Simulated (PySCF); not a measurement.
Distorted geometries of Ra(OH)2(NH3)

Ra(OH)2(NH3) (singlet). PySCF 2.14.0, RKS PBE, Ra CRENBL with ECP78, O def2-SVP, H def2-SVP, N def2-SVP; non-relativistic Hamiltonian with scalar-relativistic core potentials where named; density fitting; no spin-orbit coupling. Relaxed geometry:

```xyz
9

Ra    0.0779    0.0767   -0.2538
O     1.9885   -0.4389    1.0765
H     2.5690   -0.4047    1.8539
O    -1.3505    1.4710    1.0451
H    -1.6190    1.9970    1.8154
N    -1.2662   -2.3083    0.9127
H    -0.9919   -2.1059    1.8866
H    -2.2951   -2.3535    0.9305
H    -0.9457   -3.2723    0.7438
```

Question: Order these distorted geometries by energy above the relaxed one, lowest first.
A.
```xyz
9

Ra    0.1171    0.0272   -0.1899
O     1.9640   -0.5240    1.1627
H     2.4287   -0.4515    1.8953
O    -1.2805    1.4510    1.2032
H    -1.6096    1.9603    1.9010
N    -1.3099   -2.2370    0.9052
H    -1.0759   -2.1149    1.6817
H    -2.2695   -2.2903    0.7061
H    -0.7974   -3.1596    0.7454
```
B.
```xyz
9

Ra    0.1138    0.1169   -0.2616
O     2.0125   -0.3973    1.0671
H     2.6018   -0.4714    1.8658
O    -1.3896    1.4430    1.0762
H    -1.6269    1.9827    1.8256
N    -1.2586   -2.3303    0.8910
H    -0.9827   -2.0681    1.8896
H    -2.3114   -2.3707    0.8857
H    -0.9919   -3.2434    0.7713
```
C.
```xyz
9

Ra    0.0352    0.1361   -0.2262
O     2.0491   -0.5186    1.1849
H     2.4203   -0.4837    1.8335
O    -1.2454    1.5438    1.0539
H    -1.5834    1.8863    1.6371
N    -1.4369   -2.1362    0.7996
H    -0.9821   -2.0416    1.9189
H    -2.1281   -2.4126    0.9421
H    -0.9617   -3.3122    0.8670
```

Answer: B (0.20 eV), A (2.11 eV), C (8.74 eV).

Question: Which forces (eV/Å) act in the one that lies 8.74 eV up?

Answer: 
```
Ra    1.62  -0.77  -0.11
O   -13.91  -0.95 -23.09
H    12.95   1.20  22.49
O    10.16 -10.45 -17.99
H   -10.79  11.09  18.62
N    30.44   5.28  -0.93
H    -1.74   0.41  -3.51
H   -27.64  -9.74   5.59
H    -1.09   3.92  -1.07
```
Forces carry noise of the integration grid, about 0.01 to 0.03 eV/Å.

Cost: 4 timed runs behind this (inputs of 9 atoms) took 4.1 to 36 s of wall time each, on 2 threads of Arm Neoverse V1. The hosts were shared with other jobs, which can slow a run.
